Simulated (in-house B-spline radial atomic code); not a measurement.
The numbers below are computed, except where a source is named.
**C6 from the polarisability at imaginary frequency: the rutherfordium ion Rf²⁺**

B3LYP (VWN-RPA) linear response of the closed shell [Rn] 5f14 7s2, from an all-electron radial atomic-structure program (B-spline basis); scalar-relativistic (spin-free one-electron X2C), finite nucleus, no spin-orbit coupling; shells from n = 5 respond.

The dispersion coefficient of two like species is C6 = (3/π) ∫ α(iu)² du from 0 to ∞.

```tsv
u (hartree)	α(iu) (bohr³)
0	28.88
0.156	23.81
0.364	14.4
0.624	8.651
1.04	5.176
1.56	3.419
2.34	2.197
3.64	1.291
5.2	0.8024
7.79	0.4419
13	0.1909
26	0.05545
```

(1) Fit one oscillator, α(iu) = α(0)/(1 + u²/ω²), through u = 0.364 and estimate C6.

(2) How does that compare with the full integral?

Results:

(1) From α(0)/α(iu) − 1 = 28.88/14.4 − 1 = 1.0056, ω = u/√1.0056 = 0.3630 hartree (9.9 eV). London's formula gives C6 = (3/4) α(0)² ω = 0.75 × 28.88² × 0.3630 = 227.1 hartree·bohr⁶, and the oscillator holds f = α(0) ω² = 3.81 electrons, of a sum of oscillator strengths of 46.6.

(2) The program's quadrature over all excitations gives C6 = 250.8, so the single oscillator is off by -9.5 %. At the last point the fit gives α = 0.00563 against 0.0554: higher excitations, and deeper shells where there are any, keep the true curve higher at large u.

The calculation behind this took 3.2 s (wall time) on one thread of Intel Xeon Platinum 8559C (Emerald Rapids). The host was shared with other jobs.
